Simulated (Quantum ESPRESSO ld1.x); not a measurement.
Results of a calculation; reference values are marked as such.
All-electron atom: Fr I in [Rn] 7s1. Level of theory: scalar-relativistic Kohn-Sham, LDA (Slater exchange, VWN5 correlation), spin-polarised, spherical densities, point nucleus; open shells are filled with parallel spins first (ld1.x of Quantum ESPRESSO 7.5).

Normalised radial functions P(r) = r R(r), r in bohr:

| r | 6s up | 7s up | 7s down |
|---|---|---|---|
| 0.001112 | 0.0535 | 0.0153 | 0.0151 |
| 0.001543 | 0.0657 | 0.0188 | 0.0185 |
| 0.002142 | 0.0792 | 0.0226 | 0.0223 |
| 0.002974 | 0.0927 | 0.0265 | 0.0261 |
| 0.004128 | 0.1040 | 0.0297 | 0.0293 |
| 0.005777 | 0.1089 | 0.0311 | 0.0307 |
| 0.008019 | 0.1011 | 0.0289 | 0.0285 |
| 0.01113 | 0.0733 | 0.0210 | 0.0207 |
| 0.01545 | 0.0198 | 0.0057 | 0.0056 |
| 0.02145 | -0.0567 | -0.0162 | -0.0160 |
| 0.02978 | -0.1342 | -0.0384 | -0.0378 |
| 0.04134 | -0.1644 | -0.0470 | -0.0463 |
| 0.05739 | -0.0912 | -0.0260 | -0.0257 |
| 0.07967 | 0.0848 | 0.0243 | 0.0240 |
| 0.1106 | 0.2286 | 0.0653 | 0.0644 |
| 0.1535 | 0.1313 | 0.0373 | 0.0367 |
| 0.2131 | -0.1898 | -0.0546 | -0.0539 |
| 0.2982 | -0.3091 | -0.0876 | -0.0864 |
| 0.414 | 0.0780 | 0.0245 | 0.0242 |
| 0.5747 | 0.4773 | 0.1354 | 0.1336 |
| 0.7978 | 0.2062 | 0.0466 | 0.0458 |
| 1.107 | -0.5221 | -0.1608 | -0.1588 |
| 1.537 | -0.9008 | -0.2074 | -0.2038 |
| 2.134 | -0.6867 | 0.0068 | 0.0093 |
| 2.963 | -0.2945 | 0.3097 | 0.3072 |
| 4.113 | -0.0700 | 0.4807 | 0.4690 |
| 5.709 | -0.0082 | 0.4385 | 0.4314 |
| 7.926 | -0.0004 | 0.2554 | 0.2678 |
| 11 | 0.0000 | 0.0876 | 0.1037 |
| 15.27 | 0.0000 | 0.0157 | 0.0221 |

6s up: eigenvalue -28.674 eV, 5 radial nodes at r = 0.0170, 0.0690, 0.177, 0.394, 0.880 bohr, <r> = 1.76 bohr, 90 % of the charge inside 2.52 bohr. 7s up: eigenvalue -2.499 eV, 6 radial nodes at r = 0.0170, 0.0690, 0.177, 0.393, 0.860, 2.12 bohr, <r> = 5.33 bohr, 90 % of the charge inside 7.86 bohr. 7s down (empty): eigenvalue -2.056 eV, 6 radial nodes at r = 0.0170, 0.0690, 0.177, 0.393, 0.860, 2.11 bohr, <r> = 5.47 bohr, 90 % of the charge inside 8.19 bohr.

Run time: the calculation behind this needed 0.99 s of wall time on one thread of Intel Xeon at 2.6 GHz. The host was shared with other jobs.
